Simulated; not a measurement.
Ga(Cl)2(OH)(OH2) (Cl₂GaH₃O₂), SMILES O.[Ga]([OH])([Cl])[Cl] (of its parts, which are bonded in the computed structure), neutral, multiplicity 1.

Geometry optimised at B3LYP-D3(BJ)/def2-SVP. The structure was generated by enumeration; whether it is a known compound was not checked. The values are those of a single conformer.

Two levels are set side by side: PBE/def2-SVPD and PBE0/def2-SVPD. Energy differences of separate SCF runs at the same geometry; the states with an electron removed or added have multiplicity 2 and 2. Differences are taken from unrounded values.

```csv
quantity,PBE0,PBE,PBE minus PBE0
vertical ionisation energy (eV),10.89,10.25,-0.64
vertical singlet–triplet gap (eV),6.15,5.32,-0.82
```
